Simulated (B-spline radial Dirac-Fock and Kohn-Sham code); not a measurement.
# X-ray scattering factor of At⁵³⁺

System: At⁵³⁺ in the configuration [Ar] 3d10 4s2 4p2.

The run's input, task.json:

```json
{"items": [{
  "Z": 85,
  "q": 53,
  "cfg": [[1, 0, 2], [2, 0, 2], [2, 1, 6], [3, 0, 2], [3, 1, 6], [3, 2, 10], [4, 0, 2], [4, 1, 2]],
  "A": 210,
  "rrms": 5.5391,
  "do": ["scatter"],
  "s": [0.0, 0.05, 0.1, 0.15, 0.2, 0.25, 0.3, 0.35, 0.4, 0.45, 0.5, 0.6, 0.7, 0.8, 0.9, 1.0, 1.1, 1.2, 1.4, 1.6, 1.8, 2.0, 2.5, 3.0, 3.5, 4.0, 5.0, 6.0],
  "pz": [0, 0.1, 0.14, 0.19, 0.26, 0.36, 0.49, 0.68, 0.93, 1.3, 1.8, 2.4, 3.3, 4.6, 6.3, 8.6, 12.0, 16.0, 22.0, 31.0, 42.0],
  "hv_scatter": [1000, 2000, 5000, 8047.8, 17479.3, 20000, 100000, 200000]
}]}
```

Launch: `python xray_run.py task.json out`

Model: Dirac-Fock orbitals of the configuration average with a finite nucleus. Program: a radial atomic solver. f₀ is the Fourier transform of the spherical electron density, S the Waller-Hartree incoherent function, and s = sin θ/λ. The electron scattering factor follows from the Mott-Bethe formula f_e = 0.023934 Å⁻¹·(Z − f₀)/s².

| s (Å⁻¹) | f₀ | S | f_e (Å) |
| --- | --- | --- | --- |
| 0 | 32.000 | 0.000 | – |
| 0.05 | 31.981 | 0.020 | 507.582 |
| 0.1 | 31.925 | 0.081 | 127.031 |
| 0.15 | 31.831 | 0.181 | 56.558 |
| 0.2 | 31.700 | 0.320 | 31.892 |
| 0.25 | 31.534 | 0.495 | 20.474 |
| 0.3 | 31.333 | 0.704 | 14.272 |
| 0.35 | 31.099 | 0.945 | 10.531 |
| 0.4 | 30.833 | 1.214 | 8.103 |
| 0.45 | 30.537 | 1.510 | 6.437 |
| 0.5 | 30.212 | 1.828 | 5.245 |
| 0.6 | 29.487 | 2.520 | 3.691 |
| 0.7 | 28.673 | 3.264 | 2.751 |
| 0.8 | 27.790 | 4.038 | 2.139 |
| 0.9 | 26.853 | 4.823 | 1.718 |
| 1 | 25.882 | 5.604 | 1.415 |
| 1.1 | 24.890 | 6.370 | 1.189 |
| 1.2 | 23.894 | 7.116 | 1.016 |
| 1.4 | 21.930 | 8.535 | 0.770 |
| 1.6 | 20.061 | 9.860 | 0.607 |
| 1.8 | 18.326 | 11.101 | 0.493 |
| 2 | 16.736 | 12.267 | 0.408 |
| 2.5 | 13.363 | 14.884 | 0.274 |
| 3 | 10.716 | 17.120 | 0.198 |
| 3.5 | 8.687 | 19.051 | 0.149 |
| 4 | 7.213 | 20.730 | 0.116 |
| 5 | 5.519 | 23.411 | 0.076 |
| 6 | 4.675 | 25.345 | 0.053 |

f₀ starts at the number of electrons, 32, and has fallen to half at s ≈ 2.11 Å⁻¹. The sum of ⟨r²⟩ over the electrons is 1.026 bohr². For an ion f_e diverges as s goes to zero, because of the net charge.

Values without a named source are computed, but for edge energies of neutral atoms, which are taken from tables.
